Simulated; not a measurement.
Gas-phase electronic energies from the program, PBE0-D4/def2-TZVP geometries. CCSD(T)/CBS is the MP2 limit (def2-TZVPP, def2-QZVPP) plus CCSD(T) − MP2 in def2-TZVPP, frozen cores. This one scheme is used for every species. DFT in def2-TZVPP. Elements past krypton have def2 core potentials. For Sn outer-core shells are correlated without core-valence functions, which leaves a few kJ/mol of doubt a bond. One conformer a species, not always the lowest.

Reaction (ligand exchange at the Sn–N bond): `C#C[NH][SnH3]` + H₂S → `[SH][SnH3]` + `C#CN`

Q: Is it downhill or uphill in electronic energy at CCSD(T)/CBS, and by how much? (Best estimate.)

A: The calculation gave: Downhill: ΔE = -12.4 kcal/mol.

Q: What do these levels give: LDA (SPW92), PBE-D4, r2SCAN-D4, CAM-B3LYP-D4, ωB97X-V, ωB97M-V, r2SCAN, PBE0, HF/def2-TZVPP, MP2/def2-TZVPP, SCS-MP2/def2-TZVPP, MP2/CBS(def2)? (Estimate.)

A: Computed: LDA (SPW92) -13.5, PBE-D4 -13.6, r2SCAN-D4 -13.3, CAM-B3LYP-D4 -12.1, ωB97X-V -12.6, ωB97M-V -13.1, r2SCAN -13.5, PBE0 -14.5, HF/def2-TZVPP -13.6, MP2/def2-TZVPP -11.5, SCS-MP2/def2-TZVPP -11.2, MP2/CBS(def2) -12.4 kcal/mol.

Largest T1 diagnostic among the species: 0.014.

Leaving LDA and LC-ωPBE aside and taking each functional with its dispersion term where it has one, the values, not all of them listed here, spread over 2.2 kcal/mol, from HSE06-D4 to BLYP-D4. At CCSD(T), def2-SVP lies +0.8 kcal/mol from the extrapolated value and def2-TZVPP +0.9 kcal/mol. The D4 term adds +0.8 kcal/mol with B3LYP and +0.5 kcal/mol with PBE0; it sums over pairs of atoms, weighted by their polarisabilities, and B3LYP, whose exchange is more repulsive, gets the larger term.

B3LYP here is the variant with VWN-RPA as its local correlation; programs differ in this.

Wall-clock times of runs on species here (3 to 9 atoms): CCSD(T)/def2-SVP single point (4 runs), 0.15 to 7 s each; PBE0-D4/def2-TZVPP single point (4 runs), 0.25 to 3.7 s each; B3LYP-D4/def2-TZVPP single point (4 runs), 0.25 to 6.5 s each; wB97M-V/def2-TZVPP single point (4 runs), 0.7 to 16 s each; CCSD(T)/def2-TZVPP single point (4 runs), 0.3 s to 2.7 min each; CCSD(T)/def2-QZVPP single point (2 runs), 8 s to 2.9 min each. They ran on 2 threads of Arm Neoverse V1 (where recorded). Some hosts were shared, and the program was a development build.
